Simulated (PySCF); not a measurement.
## NMR parameters of trans-RuH2(CO)4

trans-RuH2(CO)4, C4H2O4Ru, point group D2d.

Geometry (Å), atoms numbered from 1 in this order:
```xyz
11

Ru    0.009   -0.007    0.003
H     0.029   -0.005    1.669
H    -0.012   -0.008   -1.664
C     1.943   -0.020   -0.036
O     3.080   -0.029   -0.064
C    -1.926    0.004    0.009
O    -3.064    0.008    0.007
C     0.021    1.928    0.016
O     0.030    3.065    0.028
C    -0.002   -1.942    0.022
O    -0.008   -3.079    0.039
```

GIAO calculations in PySCF on the PBE0-D3(BJ)/def2-SVP structure: isolated species, scalar relativity only through the core potential, equivalent atoms averaged; basis pcSseg-1 (def2-TZVP on Ru).

Question: Give the isotropic shieldings (ppm) with PBE0, wB97X-D.

Answer: 
| atoms | environment | PBE0 | wB97X-D |
| --- | --- | --- | --- |
| O5/O7/O9/O11 | oxygen bonded to C | -95.8 | -98.0 |
| C4/C6/C8/C10 | carbon bonded to O, Ru | -34.1 | -35.9 |
| H2/H3 | hydrogen on a Ru bonded to 4 C | 33.67 | 34.15 |
| HOMO–LUMO gap (eV) | – | 6.02 | 9.54 |

Question: And the chemical shifts, against references computed in the same way?

Answer: 
```csv
atoms,"nucleus, reference",PBE0,wB97X-D
O5/O7/O9/O11,"17O, H2O",430.4,431.2
C4/C6/C8/C10,"13C, TMS",218.5,220.4
H2/H3,"1H, TMS",-2.41,-2.77
```

Question: Which part of the shielding of O5/O7/O9/O11 depends on the functional?

Answer: Diamagnetic: PBE0 400, wB97X-D 401 ppm; paramagnetic: PBE0 -496, wB97X-D -499 ppm. The diamagnetic part, set mainly by inner electrons, hardly moves; the paramagnetic part goes with low-lying magnetically allowed excitations and carries the spread.

Ru is described by an effective core potential, so it has no shielding of its own here; spin–orbit effects on the atoms bonded to it, which can be large, are absent, and the values of these neighbours are rough. Unscaled 17O shifts of doubly bonded oxygen tend to come out too high, by tens of ppm or more. Experimental scales use liquid or dissolved standards, which lie at an offset from isolated H2O (liquid H2O: subtract about 36 ppm).

Wall time of the runs with 11 atoms in the input: wB97X-D/pcSseg-1 Ru:def2-TZVP NMR shielding, 83 s; PBE0/pcSseg-1 Ru:def2-TZVP NMR shielding, 90 s. They ran on one thread of Intel Xeon at 2.5 GHz. This isn't a like-for-like benchmark. The hosts were shared, so the times are rough.
